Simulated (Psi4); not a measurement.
AlCl₂, doublet, at a GFN2-xTB geometry (such geometries of metal compounds can be far from the true shape) (the spin is typed, not shown lowest), with bond 2-1 at 1.25 times its length.

The Psi4 input:
```
memory 2 GB

molecule mol {
0 2
  Al    0.427907   -0.015748    0.469964
  Cl    1.380610    0.418241   -1.869150
  Cl   -1.517292   -0.319400    1.041943
}

set basis 3-21g
set reference uhf
set stability_analysis check
set scf_type pk

energy('scf')
print_variables()
```

Q: What does this run give for the nuclear repulsion energy, <S^2>, total energy, dipole moment?

A: 
```yaml
nuclear_repulsion_energy: 139.3235 Eh
"<S^2>": 0.764
total_energy: -1155.2755 Eh
dipole_moment: 3.82 D
```

These values belong to the state on which the SCF converged, which isn't shown to be the lowest.
